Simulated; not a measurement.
Fm46+, configuration [Kr] 4d10 4f8.

Calculated with a radial shooting solver on a logarithmic mesh with Libxc functionals: scalar-relativistic Kohn-Sham, PBE, spin-polarised, spherical densities, finite nucleus; open shells are filled with parallel spins first (spin-orbit coupling, left out, can overturn this in heavy ions); Fermi nuclear charge, rms radius 5.89 fm (estimated from 0.836 A^(1/3) + 0.57 fm).

Energy parts (Ry):
total: -66783.4896
kinetic: 82117.6747
electron-nucleus: -164026.9713
Hartree: 16065.6394
exchange-correlation: -939.8325

Orbitals (lengths in bohr, moments of r in powers of bohr; <r^-3> diverges for s and p1/2):
orbital	occ.	eigenvalue (Ry)	<r^-3>
1s up	1	-10622.95	-
1s down	1	-10622.95	-
2s up	1	-2168.764	-
2s down	1	-2168.736	-
2p up	3	-1771.753	68370
2p down	3	-1771.724	68380
3s up	1	-666.1933	-
3s down	1	-665.4553	-
3p up	3	-557.7174	17300
3p down	3	-556.9048	17340
3d up	5	-476.0379	1768
3d down	5	-475.4036	1773
4s up	1	-272.0403	-
4s down	1	-270.9771	-
4p up	3	-234.9802	5239
4p down	3	-234.0176	5211
4d up	5	-203.1362	515.0
4d down	5	-202.1779	511.5
4f up	7	-173.0402	125.2
4f down	1	-171.8872	124.7
5s up	0	-144.3601	-
5s down	0	-143.8867	-
5p up	0	-129.1440	2031
5p down	0	-128.7361	2016

The highest occupied level is 4f down at -2338.6 eV. The spin density at the nucleus is -205.4 e/bohr^3 (1s 0.5, 2s -47.5, 3s -447.8, 4s 289.4). Spin moment in Bohr magnetons: 6. Summed over all electrons, <r^2> = 2.805 bohr^2, which gives a Langevin (diamagnetic) susceptibility term of -2.22 x 10^-6 cm^3/mol. The density falls to 0.001 e/bohr^3 at r = 0.89 bohr.

Timing: the run behind this needed 0.23 s of wall time on one thread (processor not recorded).
